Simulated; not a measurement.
The numbers below are computed, except where a source is named.
How relativity changes the ionisation of the radium ion Ra2+ ([Rn]) to Ra3+ ([Hg] 6p5). Spin-unpolarised spherical Kohn-Sham, PBE, point nucleus unless stated (finite: rms radius 5.7211 fm), a radial shooting solver on a logarithmic mesh with Libxc functionals. A level marked "c x" has the speed of light scaled by that factor and shares open shells by 2j + 1; other Dirac levels either fill j = l - 1/2 first or share by 2j + 1.

\begin{tabular}{lrrrrr}
level & E(Ra2+) (hartree) & E(Ra3+) (hartree) & IE (eV) & HOMO & <r> HOMO (bohr) \\ \hline
non-rel. & -23097.6567 & -23096.4327 & 33.307 & 6p & 2.116 \\
scalar-rel. & -24973.7381 & -24972.4965 & 33.785 & 6p & 2.060 \\
scalar-rel., finite nucleus & -24962.3763 & -24961.1345 & 33.790 & 6p & 2.060 \\
Dirac, 2j+1 shares & -25049.7016 & -25048.4458 & 34.172 & 6p3/2 & 2.132 \\
Dirac, low j first & -25049.7016 & -25048.5222 & 32.094 & 6p3/2 & 2.132 \\
Dirac, 2j+1 shares, finite nucleus & -25038.1501 & -25036.8942 & 34.175 & 6p3/2 & 2.132 \\
Dirac, c x 0.85 & -26147.1153 & -26145.8358 & 34.818 & 6p3/2 & 2.147 \\
Dirac, c x 1.25 & -24235.7368 & -24234.4958 & 33.771 & 6p3/2 & 2.123 \\
Dirac, c x 10 & -23113.2158 & -23111.9916 & 33.312 & 6p3/2 & 2.116 \\
\end{tabular}

NIST Atomic Spectra Database: 31 eV (theoretical). The relativistic part of the total energy of Ra2+ is -1940 hartree (Dirac, 2j+1 shares, finite nucleus), 8.4 % of the non-relativistic value. Spin polarisation and multiplet splitting of open shells are left out at every level.

Beside tabulated values, note that relativity, absent from the non-relativistic runs, is large for the heavy elements, and spin-unpolarised runs miss the spin-polarisation part of the exchange energy of open shells, and scalar-relativistic runs lack spin-orbit coupling.

Run times: 18 timed runs behind this needed 0.17 to 0.28 s of wall time each (median 0.24 s), on one thread (processor not recorded).
